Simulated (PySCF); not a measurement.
Compound: SnH2Me(OEt), C3H10OSn.
Bonds: Sn1–C4, Sn1–O8, O8–C9, C9–C10. Hydrogens: H2, H3 on Sn1; H5, H6, H7 on C4; H11, H12 on C9; H13, H14, H15 on C10.

Method: PBE0-D3(BJ)/def2-SVP geometry optimisation, gas phase, def2 core potentials past Kr (PySCF).

Task: What internal coordinates does the optimisation give?

Result: 
```csv
bond,length (Å)
"Sn1–H2, Sn1–H3",1.721
Sn1–C4,2.135
Sn1–O8,1.996
"C4–H5, C4–H6, C4–H7",1.099
O8–C9,1.398
C9–C10,1.514
"C9–H11, C9–H12",1.112
"C10–H13, C10–H14, C10–H15",1.101
```

Bonds in one row agree within 0.01 Å and their mean is given. A selection of angles:
```csv
angle,degrees
H2–Sn1–H3,110.8
H2–Sn1–C4,113.9
H2–Sn1–O8,107.1
C4–Sn1–O8,103.1
Sn1–C4–H5,110.6
Sn1–C4–H6,109.2
H5–C4–H6,109.3
Sn1–O8–C9,121.3
O8–C9–C10,109.2
O8–C9–H11,111.6
C10–C9–H11,109.2
H11–C9–H12,106.0
C9–C10–H13,111.2
C9–C10–H14,110.2
H13–C10–H14,108.6
H14–C10–H15,107.9
```

Torsions: C4–Sn1–O8–C9 -177° (antiperiplanar); Sn1–O8–C9–C10 177° (antiperiplanar). The mirror-image conformer, all signs reversed, is as good.

Sn1 (tin bonded to C, O and 2 H) is distorted tetrahedral (angles from 103.1° to 113.9°).

Point group: near Cs, missed by 0.20 Å at most; the miss may be what the optimiser left on a soft mode. No PBE0-D3(BJ)/def2-SVP frequencies stand behind this structure, so it isn't proved a minimum. One conformer, not necessarily the lowest.

Timing: the PBE0-D3(BJ)/def2-SVP geometry optimisation behind this (15 atoms in its input) took 57 s on one thread of Arm Neoverse V1, with a peak memory of 0.54 GiB. The host was shared with other jobs, which can slow a run.
